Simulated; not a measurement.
A set of 12 reactions (group exchange), with CCSD(T)/CBS values in kJ/mol:

| reaction | ΔE |
| --- | --- |
| `C[O][V](=[O])([OH])[OH]` + `CO[SiH2]P` → `CCO[SiH2]P` + `[O]=[V]([OH])([OH])[OH]` | -62.6 |
| `O=C=[N][SnH3]` + `FC(F)F` → `F[C](F)(F)[SnH3]` + `N=C=O` | 94.8 |
| `C[SiH](O)BO` + `C#C` → `C#CBO` + `C[SiH2]O` | -82.8 |
| `C#COC=C` + `CCSC` → `C=CCSCC` + `C#CO` | -37.1 |
| `[SiH3]OC([SiH3])S` + `C=NBF` → `C=NB(F)[SiH3]` + `[SiH3]OCS` | 11.9 |
| `O=C[SiH](O)Cl` + `BC(C)F` → `B[SiH](O)C=O` + `CC(F)Cl` | 171.1 |
| `O[Si](F)([SiH3])Cl` + BH₃ → `B[Si](O)(F)[SiH3]` + HCl | 139.0 |
| `[CH3][Ge]([CH3])([Cl])[SeH]` + `N=CF` → `[CH3][Ge]([CH3])([F])[Cl]` + `N=C[SeH]` | -16.2 |
| `N#[C][Ge]([C]#N)([C]#N)[C]#N` + `[F][AlH][F]` → `N#[C][Al]([F])[F]` + `N#[C][GeH]([C]#N)[C]#N` | -73.4 |
| `FC[CH](F)[SnH3]` + `[CH3][AlH][SiH3]` → `[CH3][AlH][SiH2][SnH3]` + `FCCF` | -74.3 |
| `CBCSC` + `CCN` → `CBC(C)N` + `CSC` | 10.4 |
| `C[Te]BF` + `[CH3][ZnH]` → `[CH3][Zn][Te]C` + `BF` | -63.2 |

Calculated with an electronic-structure code (gas phase, PBE0-D4/def2-TZVP geometries, no zero-point term in ΔE). CCSD(T)/CBS is the MP2 limit (def2-TZVPP, def2-QZVPP) plus CCSD(T) − MP2 in def2-TZVPP, frozen cores. This one scheme is used for every species. Functionals use def2-TZVPP. B3LYP here is the variant with VWN-RPA as its local correlation; programs differ in this. def2 core potentials past Kr. For Ge, Se, Sn, Te, V outer-core shells are correlated without core-valence functions, which leaves a few kJ/mol of doubt a bond. Scalar relativity is left out up to krypton. Each species was taken in one conformer, which may not be the lowest.

Question: Give the mean, mean absolute and largest difference (level minus CCSD(T)/CBS, kJ/mol) for: PBE-D4, PBE0-D4, B3LYP-D4, ωB97X-V, ωB97M-V, PBE, r2SCAN, PBE0, B3LYP, MP2/def2-TZVPP, CCSD/def2-TZVPP, CCSD(T)/def2-TZVPP, MP2/CBS(def2), CCSD/CBS(def2). (An estimate is asked.)

Answer: Computed: 
```json
{"level": "PBE-D4", "mean": "-1.5", "mean absolute": "9.3", "largest": "-21.2"}
{"level": "PBE0-D4", "mean": "-0.7", "mean absolute": "5.4", "largest": "10.2"}
{"level": "B3LYP-D4", "mean": "1.0", "mean absolute": "3.7", "largest": "8.0"}
{"level": "ωB97X-V", "mean": "1.2", "mean absolute": "3.0", "largest": "7.1"}
{"level": "ωB97M-V", "mean": "1.6", "mean absolute": "3.6", "largest": "-8.1"}
{"level": "PBE", "mean": "-2.5", "mean absolute": "9.5", "largest": "-20.6"}
{"level": "r2SCAN", "mean": "-0.5", "mean absolute": "5.5", "largest": "15.6"}
{"level": "PBE0", "mean": "-1.5", "mean absolute": "5.9", "largest": "-11.8"}
{"level": "B3LYP", "mean": "-0.7", "mean absolute": "5.5", "largest": "14.2"}
{"level": "MP2/def2-TZVPP", "mean": "3.2", "mean absolute": "5.0", "largest": "10.3"}
{"level": "CCSD/def2-TZVPP", "mean": "1.0", "mean absolute": "2.2", "largest": "7.4"}
{"level": "CCSD(T)/def2-TZVPP", "mean": "1.3", "mean absolute": "2.8", "largest": "10.9"}
{"level": "MP2/CBS(def2)", "mean": "1.9", "mean absolute": "4.8", "largest": "12.3"}
{"level": "CCSD/CBS(def2)", "mean": "-0.3", "mean absolute": "1.6", "largest": "-4.5"}
```

The largest T1 diagnostic in the set is 0.032, for `[O]=[V]([OH])([OH])[OH]` (customary mark 0.02).

CCSD(T)/CBS is a level of theory with its own doubt, and the functionals carry their triple-zeta basis error, so these figures describe this set and don't rank the functionals.

Wall times of runs on species here (2 to 16 atoms): PBE-D4/def2-TZVPP single point (48 runs), 0.25 to 14 s each on 2 to 4 threads, plus one NVIDIA H100 GPU for 3 of the runs; B3LYP-D4/def2-TZVPP single point (48 runs), 0.25 to 32 s each on 2 to 4 threads, plus one NVIDIA H100 GPU for 3 of the runs; wB97X-V/def2-TZVPP single point (48 runs), 0.6 to 41 s each on 2 to 4 threads, plus one NVIDIA H100 GPU for 3 of the runs; CCSD(T)/def2-QZVPP single point (11 runs), 0.95 s to 5.7 min each on 2 to 4 threads, plus one NVIDIA H100 GPU for 3 of the runs; PBE0-D4/def2-TZVP relaxation (48 runs), 0.65 to 88 s each on 2 to 4 threads, plus one NVIDIA H100 GPU for 5 of the runs; PBE0-D4/def2-TZVP vibrational analysis (36 runs), 1.5 s to 3.9 min each on 2 to 4 threads, plus one NVIDIA H100 GPU for 3 of the runs. They ran on various AMD EPYC, Arm Neoverse and Intel Xeon processors (where recorded). Some hosts and some GPUs were shared with other jobs. The program was a development build.
